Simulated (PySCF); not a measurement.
Electric field gradients and quadrupole coupling constants

Species: Cu(SMe2)(CF3), C₃H₆CuF₃S (singlet state).
Cartesian coordinates in Å at the PBE0-D3(BJ)/def2-SVP level; atoms count from 1:
```xyz
14
C3H6CuF3S angstrom
Cu     0.7046    0.3329   -0.9815
S      0.6026    0.2680    1.2601
C      0.2203   -1.4675    1.5941
C     -0.9964    1.0443    1.5908
H     -0.6151   -1.8160    0.9718
H     -0.0118   -1.5943    2.6608
H      1.1219   -2.0446    1.3493
H     -1.7870    0.6045    0.9678
H     -1.2435    0.9410    2.6568
H     -0.8910    2.1095    1.3451
C      0.7189    0.3816   -2.9293
F     -0.3530   -0.2295   -3.5042
F      1.7990   -0.2162   -3.4975
F      0.7114    1.6424   -3.4409
```

Field gradients from the PBE0/pcSseg-1 (pcSseg-2 on Cu) density (PySCF, non-relativistic), principal values in atomic units, ordered |Vxx| ≤ |Vyy| ≤ |Vzz|:

```csv
atom,Vxx,Vyy,Vzz
Cu1,0.4706,0.6397,-1.1103
S2,0.4183,2.0703,-2.4886
```

**Question.** Find the asymmetry η = (Vxx − Vyy)/Vzz and the couplings χ = eQV/h (234.96 MHz × Q in barn × V in au), with Q(63Cu) = −0.22 b, Q(33S) = −0.0678 b.

**Answer.** 
| atom | environment | nucleus | η | χzz (MHz) | χxx (MHz) | χyy (MHz) |
| --- | --- | --- | --- | --- | --- | --- |
| Cu1 | copper bonded to C and S | 63Cu | 0.15 | 57.39 | -24.32 | -33.07 |
| S2 | sulfur bonded to 2 C and Cu | 33S | 0.66 | 39.65 | -6.66 | -32.98 |

**Question.** What is Vzz at S2 in SI units (1 au = 9.71736 × 10²¹ V/m²)?

**Answer.** -2.4886 au = -24.183 × 10²¹ V/m².

**Question.** What couplings would deuterons (Q(2H) = 0.00286 b) have in place of the hydrogens, at this geometry?

**Answer.** 
```csv
atom,bonded to,bond length (Å),Vzz (au),η,χzz (kHz)
H5,C3,1.098,0.2882,0.05,194
H6,C3,1.099,0.2891,0.05,194
H7,C3,1.098,0.2896,0.06,195
H8,C4,1.098,0.2882,0.05,194
H9,C4,1.099,0.2889,0.05,194
H10,C4,1.098,0.2893,0.06,194
```

Isolated species at its PBE0-D3(BJ)/def2-SVP geometry, gas phase. A larger basis could move these couplings by a tenth or more. Field gradients at transition-metal nuclei can change strongly with the functional.

Timing: the PBE0/pcSseg-1 Cu:pcSseg-2 NMR shielding run behind this (14 atoms in its input) took 2.3 min of wall time on one thread of AMD EPYC, with a peak memory of 1.3 GiB. The host was shared with other jobs.
